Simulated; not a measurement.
`Cc1ccsc1` + HBr → `Brc1ccsc1` + CH₄  (substitution at a C–C bond)

Program: an electronic-structure code. Geometries: PBE0-D4/def2-TZVP. ΔE: electronic, gas phase. CCSD(T)/CBS adds triple-zeta CCSD(T) − MP2 to the extrapolated MP2 energy (def2 sets, frozen cores). This one scheme is used for every species. DFT in def2-TZVPP. For Br outer-core shells are correlated without core-valence functions, which leaves a few kJ/mol of doubt a bond. Scalar relativity is left out up to krypton.

```json
{"level": "revPBE-D4", "ΔE (kcal/mol)": "3.0"}
{"level": "PBE0-D4", "ΔE (kcal/mol)": "4.2"}
{"level": "CAM-B3LYP-D4", "ΔE (kcal/mol)": "4.6"}
{"level": "PBE", "ΔE (kcal/mol)": "3.1"}
{"level": "BLYP", "ΔE (kcal/mol)": "2.6"}
{"level": "CAM-B3LYP", "ΔE (kcal/mol)": "4.8"}
{"level": "CCSD/def2-SVP", "ΔE (kcal/mol)": "8.3"}
{"level": "MP2/def2-TZVPP", "ΔE (kcal/mol)": "2.4"}
```

Task: What does CCSD(T)/CBS give? (Estimate.)

Result: The calculation gave: +4.2 kcal/mol. The listed levels differ from it by -1.2, 0.0, 0.4, -1.1, -1.6, 0.6, 4.1, -1.8 kcal/mol.

Task: What do rigid-rotor, harmonic-oscillator terms from PBE0-D4/def2-TZVP frequencies (298.15 K, 1 bar) make of the CCSD(T)/CBS value? (Estimate.)

Result: the program gave: ΔZPE = +0.7 kcal/mol, ΔH = +5.0 kcal/mol, ΔS = -6 J/(mol·K), ΔG = +5.5 kcal/mol.

Largest T1 diagnostic among the species: 0.012.

In def2-TZVPP, CCSD(T) changes the Hartree–Fock value by −2.2 kcal/mol (the triples alone add −0.7 kcal/mol) and MP2 changes it by −3.9 kcal/mol. From r2SCAN to r2SCAN0 (25 % exact exchange), in def2-TZVPP and without D4, ΔE moves by +1.0 kcal/mol.

CCSD(T)/CBS has its own doubt, a few kJ/mol and more with outer-core shells, so smaller differences from it don't rank the levels.

Wall-clock times of runs on species here (2 to 12 atoms): revPBE-D4/def2-TZVPP single point (4 runs), 0.25 to 2.8 s each; CAM-B3LYP-D4/def2-TZVPP single point (4 runs), 0.35 to 5.5 s each; CCSD(T)/def2-SVP single point (4 runs), 0.2 to 13 s each; CCSD(T)/def2-TZVPP single point (4 runs), 0.55 s to 5.6 min each. They ran on 2 to 4 threads of AMD EPYC 7R13 or Arm Neoverse V1 (where recorded). Some hosts were shared, so the times are rough. The program was a development build.
